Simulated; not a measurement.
Gas-phase electronic energies from the program, PBE0-D4/def2-TZVP geometries. CCSD(T)/CBS adds triple-zeta CCSD(T) − MP2 to the extrapolated MP2 energy (def2 sets, frozen cores). DFT in def2-TZVPP. def2 core potentials past Kr. For In, Se outer-core shells are correlated without core-valence functions, which leaves a few kJ/mol of doubt a bond. Scalar relativity is left out up to krypton. Each species was taken in one conformer, which may not be the lowest.

Consider the redistribution: `[F][In]([F])[SiH3]` + `ClC[SiH2][SeH]` → `[F][In]([F])[SeH]` + `[SiH3][SiH2]CCl`.

`[F][In]([F])[SiH3]`:

Z-matrix (Å, degrees):
```
Si
In 1 2.541
H 1 1.482 2 108.7
H 1 1.483 2 107.5 3 -119.7
H 1 1.482 2 108.5 3 120.7
F 2 1.944 1 127.2 3 25.4
F 2 1.944 1 126.9 3 -155.2
```

`ClC[SiH2][SeH]`:

Z-matrix (Å, degrees):
```
C
Si 1 1.880
Cl 1 1.787 2 108.2
H 1 1.090 2 111.7 3 118.9
H 1 1.090 2 112.2 3 -118.9
Se 2 2.281 1 110.9 3 -179.1
H 2 1.481 1 109.5 3 -63.4
H 2 1.482 1 109.0 3 58.4
H 6 1.469 2 93.0 1 -71.9
```

`[F][In]([F])[SeH]`:

Cartesian coordinates in Å:
```
F -0.149 1.901 -0.850
In -0.224 0.425 0.397
F -0.906 0.984 2.116
Se 0.467 -1.871 -0.150
H 0.812 -1.439 -1.513
```

`[SiH3][SiH2]CCl`:

Z-matrix (Å, degrees):
```
Si
Si 1 2.344
H 1 1.487 2 110.4
H 1 1.488 2 110.3 3 120.2
H 1 1.489 2 110.3 3 -120.2
C 2 1.889 1 109.7 3 179.7
H 2 1.486 1 110.2 3 -60.5
H 2 1.486 1 110.2 3 59.9
Cl 6 1.786 2 110.5 1 -180.0
H 6 1.091 2 111.6 1 -60.6
H 6 1.091 2 111.6 1 60.6
```

```
             level  ΔE (kJ/mol)  difference from CCSD(T)/CBS
            PBE-D4         12.5                         -0.8
           PBE0-D4         11.9                         -1.4
           ωB97X-V         12.1                         -1.2
            B2PLYP         13.8                          0.5
               PBE         12.8                         -0.5
CCSD(T)/def2-TZVPP         10.8                         -2.5
     HF/def2-QZVPP          6.2                         -7.1
    MP2/def2-QZVPP         18.7                          5.4
SCS-MP2/def2-QZVPP         16.2                          2.9
    CCSD/CBS(def2)         14.1                          0.8
       CCSD(T)/CBS         13.3                            0
```

Largest T1 diagnostic among the species: 0.016.

In def2-TZVPP, CCSD(T) changes the Hartree–Fock value by +4.3 kJ/mol (the triples alone add −0.8 kJ/mol) and MP2 changes it by +10.9 kJ/mol.

CCSD(T)/CBS has its own doubt, a few kJ/mol and more with outer-core shells, so smaller differences from it don't rank the levels.

Wall-clock times of runs on species here (5 to 11 atoms): PBE-D4/def2-TZVPP single point (4 runs), 2.1 to 2.6 s each on 2 to 4 threads; PBE0-D4/def2-TZVPP single point (4 runs), 2.8 to 3.4 s each on 2 to 4 threads; CCSD(T)/def2-QZVPP single point (2 runs), 8.5 to 15 s each on one NVIDIA H100 GPU, with 2 threads; MP2/def2-QZVPP single point (2 runs), 18 to 21 s each on 4 threads; CCSD(T)/def2-TZVPP single point (4 runs), 2.5 s to 2.3 min each on 2 to 4 threads, plus one NVIDIA H100 GPU for 2 of the runs; PBE0-D4/def2-TZVP vibrational analysis (2 runs), 89 s to 1.8 min each on 2 threads. They ran on various AMD EPYC and Arm Neoverse processors. The hosts and some GPUs were shared with other jobs. The program was a development build.
